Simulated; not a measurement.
The numbers below are computed, except where a source is named.
Kinetic energies: the exact non-interacting value of the Kohn-Sham orbitals and orbital-free approximations, as 100 (|E| - |E exact|)/|E exact|, negative where the magnitude is too small. Species: Am [Rn] 5f7 7s2; Lu30+ [Kr] 4d5. Code: a radial shooting solver on a logarithmic mesh with Libxc functionals. Model: non-relativistic Kohn-Sham, exchange-only B88, spin-polarised, spherical densities, point nucleus. Every spin shell is full or empty, so the densities are truly spherical. Functionals are evaluated on that one density, not self-consistently.

exact (hartree): Am 27696.1; Lu30+ 13393.6
Thomas-Fermi: Am -4.35; Lu30+ -5.03
von Weizsacker: Am -66.59; Lu30+ -61.46
TF + vW: Am +29.05; Lu30+ +33.51
TF + vW/9: Am -0.64; Lu30+ -0.74
TF + vW/5: Am +2.33; Lu30+ +2.68
Perdew 92: Am -0.63; Lu30+ -0.74
Thakkar: Am -0.81; Lu30+ -0.74
Pearson: Am -0.77; Lu30+ -0.96
LKT: Am +14.93; Lu30+ +17.54
PG1: Am +11.62; Lu30+ +13.74
Ernzerhof: Am -0.45; Lu30+ -0.48

Time and hardware: of two timed runs behind this, the shorter took 0.39 s of wall time and the longer 0.71 s, on one thread (processor not recorded).
